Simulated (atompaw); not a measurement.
PBE PAW (atompaw) dataset for Ir, scalar-relativistic all-electron reference.

Input for atompaw 4.2.0.5:

```
Ir 77
GGA-PBE scalarrelativistic loggrid 2001 logderivrange -3 5 201
6 6 5 4 0 0
6 0 1.75
6 1 0.25
5 2 7
0 0 0
c
c
c
c
c
v
c
c
c
c
v
c
c
v
c
2
2.65 2.40 2.35 2.20
y
-0.15
n
y
0.45
n
y
1.15
n
custom polynom vanderbiltortho besselshape
3 0 vpsmatchnc
2.05
2.05
2.65
2.65
2.65
2.65
PWSCFOUT
UPFDX 0.0125d0 UPFXMIN -7.d0 UPFZMESH 77.d0
END
```

Command:

```bash
atompaw < Ir.input > Ir.log
```

The program printed (summary file):

```
Completed calculations for Ir (AE)

 Exchange-correlation type: GGA, Perdew-Burke-Ernzerhof

 Radial integration grid is logarithmic
 r0 =   8.9017562E-05 h =   6.8543523E-03   n =      2001 rmax =   8.0000000E+01

 Scalar relativistic calculation

 AEatom converged in  39 iterations
   nz     =  77.00
   delta  =       3.236337608873E-15

 All Electron Orbital energies:
  n  l      occupancy      energy
  1  0      2.0000000E+00 -5.5961343E+03
  2  0      2.0000000E+00 -9.7896901E+02
  3  0      2.0000000E+00 -2.2900312E+02
  4  0      2.0000000E+00 -4.8884164E+01
  5  0      2.0000000E+00 -7.2396093E+00
  6  0      1.7500000E+00 -4.9191593E-01
  2  1      6.0000000E+00 -8.5036052E+02
  3  1      6.0000000E+00 -1.9140461E+02
  4  1      6.0000000E+00 -3.6555708E+01
  5  1      6.0000000E+00 -4.0583346E+00
  6  1      2.5000000E-01 -1.0906527E-01
  3  2      1.0000000E+01 -1.5005799E+02
  4  2      1.0000000E+01 -2.1424606E+01
  5  2      7.0000000E+00 -5.6103081E-01
  4  3      1.4000000E+01 -4.6084578E+00

 Total energy
   Total                    :   -35655.00499453402881

 ---
 Completed calculations for Ir (SC)

 Exchange-correlation type: GGA, Perdew-Burke-Ernzerhof

 Radial integration grid is logarithmic
 r0 =   8.9017562E-05 h =   6.8543523E-03   n =      2001 rmax =   8.0000000E+01

 Scalar relativistic calculation

 SCatom converged in   4 iterations
   nz     =  77.00
   delta  =       2.275258092397E-15

 Valence Electron Orbital energies:
  n  l      occupancy      energy
   6  0      1.7500000E+00 -4.9191593E-01
   6  1      2.5000000E-01 -1.0906527E-01
   5  2      7.0000000E+00 -5.6103081E-01

 Total energy
   Total                    :   -35655.00499452921213
   Valence                  :     -720.76306785138638

 PAW parameters:
       lmax =            2
         rc =    2.6521777235984096
        irc =         1504
   rc_shape =    2.4094940126669186
    rc_vloc =    2.3604515788812819
    rc_core =    2.2040724196382158
   Vloc: VPS match (norm-conservation) with l= 3;e=   0.0000E+00
   Projector type: polynomial pseudization + Vanderbilt ortho.
   Bessel compensation charge shape zeroed at   2.4095E+00

 Number of basis functions     6
 No.   n  nodes  l      Energy         Cp coeff         Occ
  1    6    5    0   -0.4919159E+00  0.1024746E+04  0.1750000E+01
  2  999    6    0   -0.1500000E+00  0.2701705E+03  0.0000000E+00
  3    6    4    1   -0.1090653E+00  0.1394955E+04  0.2500000E+00
  4  999    5    1    0.4500000E+00  0.1492637E+03  0.0000000E+00
  5    5    2    2   -0.5610308E+00  0.3671333E+00  0.7000000E+01
  6  999    3    2    0.1150000E+01 -0.2917534E+01  0.0000000E+00

 Eigenvalues of overlap operator (in the basis of projectors):
    1        1.73669557E+00
    2        2.77135439E+00
    3        8.69611561E+00
    4        3.38506439E+02
    5        5.14649711E+03
    6        2.95278563E+04

 Orbital leakage outside PAW augmentation regions
   orb  is_core?  %out_of_sphere
   1 0    T           0.00
   2 0    T           0.00
   3 0    T          -0.00
   4 0    T           0.00
   5 0    T           0.02
   6 0    F          53.08
   2 1    T           0.00
   3 1    T           0.00
   4 1    T           0.00
   5 1    T           0.26
   6 1    F          86.82
   3 2    T           0.00
   4 2    T           0.00
   5 2    F          10.85
   4 3    T           0.00

 Summary of PAW energies
   Total valence energy     :   -720.76307602458098
   Smooth energy            :     15.12619279365772
   One center               :   -735.88926881823875
   Smooth kinetic           :     11.50526697965756
   Vloc energy              :     -1.70135296458848
   Smooth exch-corr         :     -5.00677651486007
   One-center xc            :   -687.02486569505322
```

Note: ghost states, extra bound levels that the all-electron valence spectrum of the same l lacks: s at -108.7 eV, p at -63.3 eV. A true bound ghost makes a file unfit for plane-wave use.

The run took about 10 s on one core of a shared server CPU.
